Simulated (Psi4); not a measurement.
Psi4 was given this input:
```
memory 2 GB

molecule {
1 1
O     0.96806077   -0.29274694   -0.01801030
Si   -0.52671752    0.13783196    0.00849571
H     1.90715119   -0.08140312   -0.00537859
H    -0.91460201    1.53346203    0.09340103
H    -1.36299003   -1.03973089   -0.06287995
}

set {
  basis aug-cc-pvdz
  freeze_core true
}

energy('mp2')
print_variables()
```

Q: What nuclear repulsion energy does Psi4 with MP2/aug-cc-pVDZ give?

A: 59.6153 Eh

Q: What is the computed total energy (MP2/aug-cc-pVDZ)?

A: -365.568187 Ha

Q: Estimate the number of basis functions that MP2/aug-cc-pVDZ returns for this input.

A: 77

Q: Estimate the MP2 correlation energy that MP2/aug-cc-pVDZ returns for this input.

A: -0.2841 Eh
